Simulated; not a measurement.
Task: The mean radii <r> (bohr) of the occupied orbitals of an atom or ion are listed with their occupations. All-electron calculation, Dirac Kohn-Sham, Slater X-alpha with alpha = 1.028, spin-unpolarised, spherical densities, finite nucleus; Fermi nuclear charge, rms radius of each element as measured or else 0.836 A^(1/3) + 0.57 fm. Program: a radial shooting solver on a logarithmic mesh with Libxc functionals.

| orbital | occ. | <r> |
|---|---|---|
| 1s1/2 | 2 | 0.01068 |
| 2s1/2 | 2 | 0.04383 |
| 2p1/2 | 2 | 0.03441 |
| 2p3/2 | 4 | 0.04691 |
| 3s1/2 | 2 | 0.1153 |
| 3p1/2 | 2 | 0.1069 |
| 3p3/2 | 4 | 0.1292 |
| 3d3/2 | 4 | 0.1103 |
| 3d5/2 | 6 | 0.1165 |
| 4s1/2 | 2 | 0.2474 |
| 4p1/2 | 2 | 0.2430 |
| 4p3/2 | 4 | 0.2841 |
| 4d3/2 | 4 | 0.2758 |
| 4d5/2 | 6 | 0.2871 |
| 4f5/2 | 6 | 0.2667 |
| 4f7/2 | 8 | 0.2720 |
| 5s1/2 | 2 | 0.4935 |
| 5p1/2 | 2 | 0.5033 |
| 5p3/2 | 4 | 0.5866 |
| 5d3/2 | 4 | 0.6266 |
| 5d5/2 | 6 | 0.6529 |
| 6s1/2 | 2 | 1.040 |
| 6p1/2 | 2 | 1.125 |
| 5f5/2 | 6 | 0.7971 |
| 5f7/2 | 8 | 0.8175 |
| 6p3/2 | 4 | 1.374 |
| 7s1/2 | 2 | 2.742 |
| 6d3/2 | 4 | 1.956 |
| 6d5/2 | 1 | 2.122 |

Name the element and its charge. Open shells, if any, fill j = l - 1/2 first.

Result: Z = 107, bohrium, charge 0: Bh in [Rn] 5f14 6d5 7s2. The 1s radius gives Z: for a bare nucleus <r> = (2 gamma + 1)/(2Z) with gamma = sqrt(1 - (Z/c)^2), 0.01051 bohr for Z = 107, and screening makes it slightly larger (0.01068 here). The occupations add up to 107, and the charge is Z minus that.

Cost: the calculation behind this took 0.2 s of wall time on one thread (processor not recorded).
